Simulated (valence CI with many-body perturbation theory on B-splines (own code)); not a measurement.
**Cm90+: E2, M1, M2 decay**

Method: configuration interaction combined with many-body perturbation theory (CI+MBPT): four valence electrons over a frozen Dirac-Fock core [He], radial functions for each j: 11 s, 11 p, 9 d, 7 f, 5 g, 2 h, 1 i, with the one-electron correlation potential Σ1, the two-electron term Σ2, the three-electron term Σ3, Breit, model QED; selected CI, second order for the rest (own B-spline code, finite nucleus).

The last digits are not significant, and no measured levels were compared; by estimate large intervals hold to a few tenths of a per cent, small ones and those within an open d or f shell to about a per cent. Among the levels kept, up to 270 cm⁻¹ of a level comes from second order outside the variational space, and about a tenth of that is noise between levels of different J, which matters for small intervals.

Lines 1 to 50 of 50 in falling wavelength, among levels below 26807 eV, chosen from the decays that carry over 1 % of a level's rate. Wavelengths and rates use the calculated energies. Electric multipoles are in the length gauge, E1 and E2 with the static RPA response of the core. Weak lines are less certain than strong ones. Lines between different terms over intervals too small for the method are left out, as are lines whose strength nearly cancels. The highest levels of a list are the least certain.

Levels are named by their leading jj configuration (3d3/2^4 stands for four electrons in 3d with j = 3/2), which in mixed levels can hold well under half, so a name can repeat and another be missing. Letters in brackets count levels of one name in rising energy.

| λ vac (Å) | Upper | Lower | Type | A (s⁻¹) | Branch % |
| --- | --- | --- | --- | --- | --- |
| 2.530 | (2s 2p1/2 2p3/2^2) J=2 [a] | (2s 2p1/2^2 2p3/2) J=2 | M1 | 7.71e+11 | 1.6 |
| 2.513 | (2s^2 2p1/2 2p3/2) J=1 | (2s^2 2p1/2^2) J=0 | M1 | 6.77e+11 | 100.0 |
| 2.505 | (2s^2 2p1/2 2p3/2) J=2 | (2s^2 2p1/2^2) J=0 | E2 | 1.16e+10 | 100.0 |
| 2.487 | (2s^2 2p3/2 3p1/2) J=1 | (2s^2 2p1/2 3p1/2) J=0 | M1 | 3.49e+11 | 1.1 |
| 2.483 | (2s^2 2p3/2^2) J=2 | (2s^2 2p1/2 2p3/2) J=2 | M1 | 5.22e+11 | 23.0 |
| 2.475 | (2s^2 2p3/2^2) J=2 | (2s^2 2p1/2 2p3/2) J=1 | M1 | 5.18e+11 | 22.8 |
| 2.473 | (2s^2 2p3/2 3p3/2) J=3 | (2s^2 2p1/2 3p3/2) J=2 | M1 | 5.30e+11 | 1.0 |
| 2.447 | (2s^2 2p3/2 3p1/2) J=2 | (2s^2 2p1/2 3p1/2) J=1 | M1 | 5.29e+11 | 1.8 |
| 2.437 | (2s^2 2p3/2^2) J=0 | (2s^2 2p1/2 2p3/2) J=2 | E2 | 3.29e+10 | 1.4 |
| 2.430 | (2s^2 2p3/2^2) J=0 | (2s^2 2p1/2 2p3/2) J=1 | M1 | 1.08e+12 | 45.5 |
| 2.292 | (2s 2p1/2^2 2p3/2) J=2 | (2s^2 2p1/2^2) J=0 | M2 | 2.34e+09 | 3.4 |
| 0.8349 | (2s 2p1/2^2 3p1/2) J=0 | (2s 2p1/2^2 2p3/2) J=1 | M1 | 9.56e+11 | 4.9 |
| 0.8291 | (2s^2 2p3/2 3p1/2) J=2 | (2s^2 2p3/2^2) J=0 | E2 | 2.61e+12 | 8.7 |
| 0.8280 | (2s^2 2p1/2 3p1/2) J=1 | (2s^2 2p1/2 2p3/2) J=2 | E2 | 6.75e+12 | 43.4 |
| 0.8280 | (2s^2 2p1/2 3p1/2) J=1 | (2s^2 2p1/2 2p3/2) J=2 | M1 | 8.12e+11 | 5.2 |
| 0.8278 | (2s 2p1/2^2 3p1/2) J=0 | (2s 2p1/2^2 2p3/2) J=2 | E2 | 1.35e+13 | 69.5 |
| 0.8271 | (2s^2 2p1/2 3p1/2) J=1 | (2s^2 2p1/2 2p3/2) J=1 | E2 | 6.76e+12 | 43.5 |
| 0.8271 | (2s^2 2p1/2 3p1/2) J=1 | (2s^2 2p1/2 2p3/2) J=1 | M1 | 1.64e+11 | 1.1 |
| 0.8240 | (2s^2 2p3/2 3p1/2) J=2 | (2s^2 2p3/2^2) J=2 | E2 | 9.46e+12 | 31.4 |
| 0.8240 | (2s^2 2p3/2 3p1/2) J=2 | (2s^2 2p3/2^2) J=2 | M1 | 4.86e+11 | 1.6 |
| 0.8240 | (2s^2 2p3/2 3p1/2) J=1 | (2s^2 2p3/2^2) J=2 | E2 | 6.80e+12 | 21.0 |
| 0.8240 | (2s^2 2p3/2 3p1/2) J=1 | (2s^2 2p3/2^2) J=2 | M1 | 8.07e+11 | 2.5 |
| 0.8235 | (2s^2 2p1/2 3p1/2) J=0 | (2s^2 2p1/2 2p3/2) J=2 | E2 | 1.35e+13 | 50.5 |
| 0.8227 | (2s^2 2p1/2 3p1/2) J=0 | (2s^2 2p1/2 2p3/2) J=1 | M1 | 9.43e+11 | 3.5 |
| 0.7611 | (2s 2p1/2 2p3/2 3p3/2) J=4 | (2s 2p1/2 2p3/2^2) J=2 [b] | E2 | 5.99e+11 | 1.7 |
| 0.7545 | (2s 2p1/2 2p3/2 3p3/2) J=4 | (2s 2p1/2 2p3/2^2) J=3 | E2 | 4.64e+12 | 13.2 |
| 0.7542 | (2s^2 2p3/2 3p3/2) J=2 | (2s^2 2p3/2^2) J=0 | E2 | 2.91e+12 | 5.5 |
| 0.7541 | (2s 2p1/2 2p3/2 3p3/2) J=3 | (2s 2p1/2 2p3/2^2) J=2 [a] | E2 | 4.67e+12 | 4.7 |
| 0.7529 | (2s^2 2p1/2 3p3/2) J=2 | (2s^2 2p1/2 2p3/2) J=2 | E2 | 5.03e+12 | 12.8 |
| 0.7528 | (2s^2 2p1/2 3p3/2) J=1 | (2s^2 2p1/2 2p3/2) J=2 | E2 | 3.61e+12 | 11.0 |
| 0.7522 | (2s^2 2p1/2 3p3/2) J=2 | (2s^2 2p1/2 2p3/2) J=1 | E2 | 2.18e+12 | 5.5 |
| 0.7521 | (2s^2 2p1/2 3p3/2) J=1 | (2s^2 2p1/2 2p3/2) J=1 | E2 | 3.63e+12 | 11.1 |
| 0.7520 | (2s^2 2p3/2 3p3/2) J=3 | (2s^2 2p3/2^2) J=2 | E2 | 5.78e+12 | 11.2 |
| 0.7519 | (2s^2 2p3/2 3p3/2) J=1 | (2s^2 2p3/2^2) J=2 | E2 | 5.78e+12 | 10.9 |
| 0.7482 | (2s^2 2p3/2 3p3/2) J=0 | (2s^2 2p3/2^2) J=2 | E2 | 1.45e+13 | 22.5 |
| 0.5809 | (2s 2p1/2 2p3/2 3p3/2) J=3 | (2s 2p1/2^2 2p3/2) J=2 | E2 | 2.06e+12 | 2.1 |
| 0.5799 | (2s 2p1/2 2p3/2 3p3/2) J=4 | (2s 2p1/2^2 2p3/2) J=2 | E2 | 6.89e+12 | 19.6 |
| 0.5789 | (2s^2 2p1/2 3p3/2) J=2 | (2s^2 2p1/2^2) J=0 | E2 | 7.41e+12 | 18.8 |
| 0.5789 | (2s^2 2p1/2 3p3/2) J=1 | (2s^2 2p1/2^2) J=0 | M1 | 6.49e+11 | 2.0 |
| 0.5772 | (2s^2 2p3/2 3p3/2) J=3 | (2s^2 2p1/2 2p3/2) J=2 | E2 | 3.79e+12 | 7.3 |
| 0.5771 | (2s^2 2p3/2 3p3/2) J=1 | (2s^2 2p1/2 2p3/2) J=2 | E2 | 8.24e+12 | 15.5 |
| 0.5768 | (2s^2 2p3/2 3p3/2) J=3 | (2s^2 2p1/2 2p3/2) J=1 | E2 | 5.65e+12 | 10.9 |
| 0.5767 | (2s^2 2p3/2 3p3/2) J=1 | (2s^2 2p1/2 2p3/2) J=1 | E2 | 9.23e+11 | 1.7 |
| 0.5760 | (2s^2 2p3/2 3p3/2) J=2 | (2s^2 2p1/2 2p3/2) J=2 | E2 | 6.46e+12 | 12.2 |
| 0.5756 | (2s^2 2p3/2 3p3/2) J=2 | (2s^2 2p1/2 2p3/2) J=1 | E2 | 2.81e+12 | 5.3 |
| 0.5749 | (2s^2 2p3/2 3p3/2) J=0 | (2s^2 2p1/2 2p3/2) J=2 | E2 | 8.13e+12 | 12.6 |
| 0.5719 | (2s^2 2p1/2 4p1/2) J=0 | (2s^2 2p1/2 2p3/2) J=2 | E2 | 5.41e+12 | 1.4 |
| 0.5677 | (2s 2p1/2 2p3/2 3p3/2) J=4 | (2s^2 2p1/2 2p3/2) J=2 | M2 | 4.10e+11 | 1.2 |
| 0.5646 | (2s 2p1/2^2 3d3/2) J=2 | (2s^2 2p1/2^2) J=0 | E2 | 4.55e+13 | 5.4 |
| 0.5553 | (2s 2p1/2^2 3d5/2) J=2 | (2s^2 2p1/2^2) J=0 | E2 | 8.03e+13 | 1.8 |

The calculation behind this took 2.9 min on one thread of AMD EPYC 7R43 (Zen 3). The host was shared with other jobs.
